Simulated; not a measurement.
Results of a calculation; reference values are marked as such.
Q: At2+, 83 electrons, occupied as [Hg] 6p3 (the NIST ground configuration). Code: a radial shooting solver on a logarithmic mesh with Libxc functionals. Model: Dirac Kohn-Sham, PBE, spin-unpolarised, spherical densities, point nucleus; open shells are shared between the two j in proportion to 2j + 1. Some entries of the table are withheld. Estimate them.

orbital  occ.  eigenvalue (hartree)  <r^2> (bohr^2)
1s1/2       2             -3519.767       0.0003248
2s1/2       2             -638.0436        0.004850
2p1/2       2             -613.4798        0.003395
2p3/2       4             -517.9029        0.004571
3s1/2       2             -156.1785         0.03139
3p1/2       2             -145.0829             (1)
3p3/2       4             -123.5359             (2)
3d3/2       4             -105.5330         0.02633
3d5/2       6             -101.0040         0.02801
4s1/2       2             -37.31833          0.1489
4p1/2       2                   (3)          0.1503
4p3/2       4                   (4)          0.1803
4d3/2       4             -19.20846          0.1847
4d5/2       6             -18.20544          0.1948
4f5/2       6              -7.95725          0.2044
4f7/2       8              -7.71859          0.2102
5s1/2       2              -7.53156          0.6972
5p1/2       2              -5.79591             (5)
5p3/2       4              -4.69979             (6)
5d3/2       4              -2.23440           1.382
5d5/2       6              -2.08969           1.475
6s1/2       2              -1.36390           3.986
6p1/2       1              -0.94914           5.354
6p3/2       2              -0.81031           6.632

A: 
(1) 3p1/2 <r^2> (bohr^2): 0.02843
(2) 3p3/2 <r^2> (bohr^2): 0.03470
(3) 4p1/2 eigenvalue (hartree): -32.45465
(4) 4p3/2 eigenvalue (hartree): -27.07378
(5) 5p1/2 <r^2> (bohr^2): 0.7839
(6) 5p3/2 <r^2> (bohr^2): 0.9526

Run time: the run behind this took 0.18 s of wall time on one thread (processor not recorded).
